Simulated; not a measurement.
The numbers below are computed, except where a source is named.
All-electron atom: Te in [Kr] 4d10 5s1 5p4 5d1 (not the ground configuration). Code: a radial shooting solver on a logarithmic mesh with Libxc functionals. Model: non-relativistic Kohn-Sham, revPBE, spin-polarised, spherical densities, point nucleus; open shells are filled with parallel spins first (spin-orbit coupling, left out, can overturn this in heavy ions); relativity is left out, which matters for an element this heavy.

Radial electron density D(r) = 4 pi r^2 rho(r):

r (bohr),D(r) (e/bohr),spin D(r)
0.005626,21.98,0.00524
0.006602,27.36,0.00650
0.007747,33.47,0.00790
0.009092,40.13,0.00939
0.01067,47.01,0.0109
0.01262,53.91,0.0123
0.01481,59.53,0.0134
0.01738,63.51,0.0142
0.0204,65.34,0.0147
0.02394,64.83,0.0152
0.02809,62.45,0.0166
0.03296,59.41,0.0198
0.03868,57.51,0.0260
0.04539,58.55,0.0360
0.05327,63.52,0.0487
0.06251,71.63,0.0605
0.07336,80.11,0.0653
0.08609,85.07,0.0567
0.101,83.64,0.0336
0.1186,76.16,0.00619
0.1391,66.90,-0.00429
0.1633,61.73,0.0226
0.1916,63.62,0.0846
0.2248,69.34,0.143
0.2638,71.16,0.145
0.3096,63.23,0.0760
0.3634,47.20,0.00361
0.4264,31.32,0.0314
0.5004,23.23,0.184
0.5872,23.57,0.341
0.6891,26.45,0.329
0.8087,25.93,0.133
0.949,20.82,-0.0318
1.114,13.92,0.0939
1.307,8.332,0.565
1.534,5.165,1.18
1.8,3.803,1.64
2.129,3.116,1.75
2.498,2.468,1.48
2.932,1.717,1.04
3.44,1.032,0.627
4.037,0.5564,0.352
4.738,0.2942,0.208
5.56,0.1710,0.141
6.525,0.1142,0.106
7.657,0.08120,0.0796
8.985,0.05534,0.0551
10.54,0.03434,0.0343
12.37,0.01913,0.0191
14.52,0.009453,0.00945
17.04,0.004000,0.00400
20,0.001356,0.00136
23.47,0.0003409,0.000341

D(r) has 4 maxima, at r = 0.0212, 0.0903, 0.254, 0.735 bohr, and minima at 0.0399, 0.169, 0.533 bohr, inside which lie 2.00, 11.31, 28.95 electrons.

The calculation behind this took 0.2 s of wall time on one thread of Arm Neoverse V2. The host was shared with other jobs.
